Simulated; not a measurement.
The numbers below are computed, except where a source is named.
Species: Fm2+. Configuration: [Rn] 5f12. Code: a radial shooting solver on a logarithmic mesh with Libxc functionals. Model: Dirac Kohn-Sham, PBE, spin-unpolarised, spherical densities, finite nucleus; open shells are shared between the two j in proportion to 2j + 1; Fermi nuclear charge, rms radius 5.89 fm (estimated from 0.836 A^(1/3) + 0.57 fm).

X-ray form factor f0, the Fourier transform of the density (f0(0) = 98):

sin(theta)/lambda (1/angstrom)  f0 (electrons)
0.05                                    97.044
0.1                                     94.355
0.15                                    90.390
0.2                                     85.705
0.25                                    80.793
0.3                                     75.999
0.4                                     67.427
0.5                                     60.402
0.6                                     54.657
0.8                                     45.803
1                                       39.258
1.25                                    33.015
1.5                                     27.991
2                                       20.399

Cost: the calculation behind this took 0.21 s of wall time on one thread (processor not recorded).
